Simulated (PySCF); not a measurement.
Several molecules and their computed UV-vis stick spectra, shuffled. The calculation used TDDFT CAM-B3LYP/def2-SVPD, vertical, gas phase, core orbitals frozen in the response (PySCF). Geometries: GFN2-xTB; one conformer of each isolated species. Triplets are in the Tamm–Dancoff approximation.

A. `C=CP1C=CCC=C1`
B. `c1(C=O)nnc(s1)C=C`
C. `C=N[SiH2]OC`
D. `C(CC[C@@H](F)[SiH3])#N`
E. `N#CCPCC(F)(F)F`

Lowest singlet levels (six at most, fewer where fewer were computed) with oscillator strengths:

1. 158 nm (f 0.001); 157 nm (f 0.027); 152 nm (f 0.010); 151 nm (f 0.010); 149 nm (f 0.004); 145 nm (f 0.006); T1 6.53 eV
2. 242 nm (f 0.010); 222 nm (f 0.030); 214 nm (f 0.174); 195 nm (f 0.001); 187 nm (f 0.028); 183 nm (f 0.039); T1 4.07 eV
3. 186 nm (f 0.076); 179 nm (f 0.070); 170 nm (f 0.125); 162 nm (f 0.020); 156 nm (f 0.002); 154 nm (f 0.005); T1 5.40 eV
4. 341 nm (f 0.000); 320 nm (f 0.000); 274 nm (f 0.510); 240 nm (f 0.003); 231 nm (f 0.021); 217 nm (f 0.001); T1 2.86 eV
5. 311 nm (f 0.000); 189 nm (f 0.014); 180 nm (f 0.011); 174 nm (f 0.020); 166 nm (f 0.111); 159 nm (f 0.099); T1 3.39 eV

**Question.** Which spectrum belongs to which structure?

**Answer.** 1 = D, 2 = A, 3 = E, 4 = B, 5 = C.
- A: S1 at 5.12 eV, HOMO→LUMO (96%); Löwdin shares by element: HOMO phosphorus 40%, carbon 31% or more (atoms not listed hold the other 30%); LUMO carbon 64% or more (atoms not listed hold the other 36%); HOMO -7.55 and LUMO 0.68 eV.
- B: S1 at 3.63 eV, HOMO-1→LUMO (59%), HOMO-2→LUMO (27%); Löwdin shares by element: HOMO carbon 52% or more, nitrogen 13% or more (atoms not listed hold the other 35%); LUMO carbon 26% or more, sulfur 15%, oxygen 13% (atoms not listed hold the other 45%); HOMO -8.95 and LUMO -1.95 eV; point group Cs, 2 of its 6 listed states under f = 0.0005.
- C: S1 at 3.99 eV, HOMO→LUMO (96%); Löwdin shares by element: HOMO nitrogen 55%, carbon 16% or more, silicon 9%, hydrogen 6% or more; LUMO carbon 40% or more, nitrogen 32%, hydrogen 14% or more; HOMO -8.45 and LUMO 0.21 eV.
- D: S1 at 7.84 eV, HOMO-1→LUMO+5 (11%), HOMO-2→LUMO+3 (10%), HOMO-2→LUMO+6 (10%); Löwdin shares by element: HOMO carbon 35% or more, fluorine 21%, silicon 20% (atoms not listed hold the other 24%); LUMO carbon 28% or more, silicon 22% (atoms not listed hold the other 50%); HOMO -10.12 and LUMO 0.86 eV.
- E: S1 at 6.67 eV, HOMO→LUMO (83%); Löwdin shares by element: HOMO phosphorus 61%, carbon 18% or more, hydrogen 6% or more (atoms not listed hold the other 15%); LUMO carbon 34% or more, phosphorus 28%, hydrogen 9% or more (atoms not listed hold the other 29%); HOMO -9.43 and LUMO 0.53 eV.

Time and hardware: 5 timed runs behind this (TDDFT CAM-B3LYP/def2-SVPD; inputs of 12 to 17 atoms) took 33 s to 2.5 min of wall time each (median 60 s), on one thread of Arm Neoverse N1 or Arm Neoverse V1 (where recorded). Some hosts were shared with other jobs, which can slow a run.
